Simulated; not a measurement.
CH2S, SMILES `C=S` (charge 0, multiplicity 3).

Cartesian coordinates (Å):
SMILES: C=S
```xyz
4

C     -0.1477     0.0113     0.1948
S      1.5129    -0.1334     0.4241
H     -0.5805     0.9808    -0.0156
H     -0.7616    -0.8772     0.1230
```
Charge 0, spin multiplicity 3.

Task: Give the CASSCF energy, the Davidson-corrected energy and the weight of the reference of this triplet (an excited state; thioformaldehyde's ground state is a singlet) for the program with frozen-core fic-MRCISD+Q@CASSCF(2e,2o)/cc-pVTZ // B3LYP-D3(BJ)/def2-TZVP.

Result: 
```json
{
  "CASSCF energy": "-436.5150 Ha",
  "corrected_energy": "-436.8595 Ha",
  "weight_of_the_reference": "0.893"
}
```
